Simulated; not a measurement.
Species: Fl I. Configuration: [Rn] 5f14 6d10 7s2 7p2 (a chosen configuration; the ground configuration is not known). Calculated with a radial shooting solver on a logarithmic mesh with Libxc functionals: Dirac Kohn-Sham, exchange-only B88, spin-unpolarised, spherical densities, finite nucleus; open shells fill j = l - 1/2 first; Fermi nuclear charge, rms radius 6.1 fm (estimated from 0.836 A^(1/3) + 0.57 fm).

Spin-orbit splittings of the eigenvalues, e(l+1/2) - e(l-1/2), with zeta = 2 splitting/(2l+1) and mean radii in bohr:

shell  occ.  splitting (eV)  zeta (eV)  <r> j=l-1/2  <r> j=l+1/2
2p        6           12020       8010      0.02992      0.04369
3p        6            2914       1942      0.09523       0.1198
3d       10           485.9      194.4       0.1020       0.1085
4p        6           834.8      556.6       0.2170       0.2615
4d       10           132.1      52.82       0.2527       0.2644
4f       14           39.08      11.17       0.2434       0.2488
5p        6           242.1      161.4       0.4436       0.5302
5d       10           33.83      13.53       0.5584       0.5837
5f       14           7.371      2.106       0.6668       0.6826
6p        6               ?          ?       0.9400        1.168
6d       10           4.250      1.700        1.500        1.623
7p        2           3.207      2.138        2.887        4.904

Estimate the 6p splitting.

Answer. 52.56 eV (zeta = 35.04 eV).

The calculation behind this took 0.22 s (wall time) on one thread (processor not recorded).
